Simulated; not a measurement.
Valence configurations of Cn I (all share [Rn]). All-electron calculation, scalar-relativistic Kohn-Sham, r2SCAN, spin-unpolarised, spherical densities, finite nucleus; meta-GGA in the generalised Kohn-Sham scheme; Fermi nuclear charge, rms radius 6.07 fm (estimated from 0.836 A^(1/3) + 0.57 fm). Program: a radial shooting solver on a logarithmic mesh with Libxc functionals. Order these by energy: 5f14 6d10 7s2; 5f13 6d10 7s2 7p1; 5f10 6d10 7s2 7p4; 5f14 6d9.5 7s1 7p1.5; 5f13.5 6d9.5 7s2 7p1; 5f14 6d9 7s2 7p1; 5f14 6d10 7s1.5 7p0.5; 5f14 6d9.5 7s2 7p0.5; 5f12 6d10 7s2 7p2; 5f14 6d10 7p2.

Answer. From the lowest, in eV above it: 5f14 6d10 7s2 0.000; 5f14 6d9.5 7s2 7p0.5 4.254; 5f14 6d10 7s1.5 7p0.5 4.642; 5f14 6d9 7s2 7p1 9.072; 5f14 6d9.5 7s1 7p1.5 14.300; 5f14 6d10 7p2 19.467; 5f13.5 6d9.5 7s2 7p1 42.921; 5f13 6d10 7s2 7p1 78.130; 5f12 6d10 7s2 7p2 166.24; 5f10 6d10 7s2 7p4 373.15. A standard periodic table (an extrapolation for this element) lists [Rn] 5f14 6d10 7s2 as the ground configuration; this level of theory agrees among the configurations tried. The energies are those of spherical spin-averaged densities, not of single terms.

Time and hardware: 10 timed runs behind this took 0.18 s of wall time each, on one thread (processor not recorded).
